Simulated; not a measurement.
Rf VI, configuration [Rn] 5f13.

Calculated with a radial shooting solver on a logarithmic mesh with Libxc functionals: scalar-relativistic Kohn-Sham, PBEsol, spin-polarised, spherical densities, finite nucleus; open shells are filled with parallel spins first (spin-orbit coupling, left out, can overturn this in heavy ions); Fermi nuclear charge, rms radius 5.95 fm (estimated from 0.836 A^(1/3) + 0.57 fm).

Energy parts (eV):
| part | energy |
|---|---|
| total | -1046195.76 |
| kinetic | 1308319.50 |
| electron-nucleus | -2714500.61 |
| Hartree | 375822.03 |
| exchange-correlation | -15836.68 |

Orbitals (lengths in bohr, moments of r in powers of bohr; r(max) is where P^2 peaks):
orbital  occ.  eigenvalue (eV)    r(max)
1s down     1        -157656.3  0.006355
1s up       1        -157656.3  0.006355
2s up       1        -31029.86   0.03948
2s down     1        -31029.85   0.03948
2p up       3        -24468.94   0.03521
2p down     3        -24468.93   0.03521
3s up       1        -8175.843    0.1130
3s down     1        -8175.659    0.1130
3p up       3        -6402.813    0.1191
3p down     3        -6402.614    0.1191
3d up       5        -5149.478   0.09804
3d down     5        -5149.317   0.09804
4s up       1        -2271.230    0.2503
4s down     1        -2271.106    0.2503
4p up       3        -1695.236    0.2740
4p down     3        -1695.129    0.2740
4d up       5        -1217.648    0.2764
4d down     5        -1217.528    0.2764
4f up       7        -747.2799    0.2349
4f down     7        -747.0983    0.2349
5s up       1        -583.6859    0.5050
5s down     1        -583.1653    0.5049
5p up       3        -396.2587    0.5693
5p down     3        -395.6199    0.5692
5d up       5        -229.0219    0.6313
5d down     5        -228.3214    0.6311
6s up       1        -134.3017     1.039
6s down     1        -133.7658     1.039
6p up       3         -88.0443     1.255
6p down     3         -87.6790     1.257
5f up       7         -75.7895    0.7368
5f down     6         -75.1273    0.7367

The highest occupied level is 5f down at -75.127 eV. For comparison, the ionisation energy in NIST's Atomic Spectra Database is 77 eV (theoretical). In exact Kohn-Sham theory the highest level is minus the ionisation energy, but local and semilocal functionals leave it too shallow, through self-interaction and a potential that decays too fast; potentials with the right tail come closer. The electron density at the nucleus is 1.948e+07 e/bohr^3 (large components only). The density falls to 0.001 e/bohr^3 at r = 2.93 bohr. Summed over all electrons, <r^2> = 40.00 bohr^2, which gives a Langevin (diamagnetic) susceptibility term of -31.7 x 10^-6 cm^3/mol. The spin density at the nucleus is -4.82 e/bohr^3 (1s 0.01, 2s -1.48, 3s -8.28, 4s 7.01, 5s -22.83, 6s 20.76).

Time and hardware: the calculation behind this took 0.44 s on one thread (processor not recorded).
